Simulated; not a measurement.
Po+, 83 electrons, occupied as [Hg] 6p2 7s1 (not the ground configuration). Method: scalar-relativistic Kohn-Sham, BLYP, spin-polarised, spherical densities, point nucleus; open shells are filled with parallel spins first (spin-orbit coupling, left out, can overturn this in heavy ions); computed with a radial shooting solver on a logarithmic mesh with Libxc functionals.

Radial electron density D(r) = 4 pi r^2 rho(r):

r (bohr),D(r) (e/bohr),spin D(r)
0.0008216,10.60,0.000171
0.001141,16.85,0.000271
0.001571,25.94,0.000415
0.002163,38.85,0.000622
0.003003,56.48,0.000914
0.004135,77.17,0.00130
0.005694,98.23,0.00185
0.007905,114.2,0.00282
0.01089,117.9,0.00481
0.01499,110.2,0.00910
0.02065,104.6,0.0168
0.02866,121.0,0.0257
0.03947,152.2,0.0247
0.05435,157.0,0.00589
0.07545,129.8,-0.00263
0.1039,135.5,0.0355
0.1431,149.4,0.0400
0.1986,102.1,-0.00178
0.2735,91.81,0.0811
0.3767,98.89,0.0399
0.5229,52.60,0.0569
0.7202,30.07,0.244
0.9918,22.46,-0.00684
1.377,10.73,0.299
1.896,4.484,1.02
2.611,1.763,0.941
3.625,0.6337,0.539
4.991,0.3154,0.312
6.874,0.09671,0.0967
9.542,0.008556,0.00856
13.14,0.0001683,0.000168

D(r) has 4 maxima, at r = 0.0101, 0.0478, 0.133, 0.340 bohr, and minima at 0.0198, 0.0851, 0.241 bohr, inside which lie 1.86, 10.92, 30.03 electrons.

Time and hardware: the calculation behind this took 0.37 s of wall time on one thread (processor not recorded).
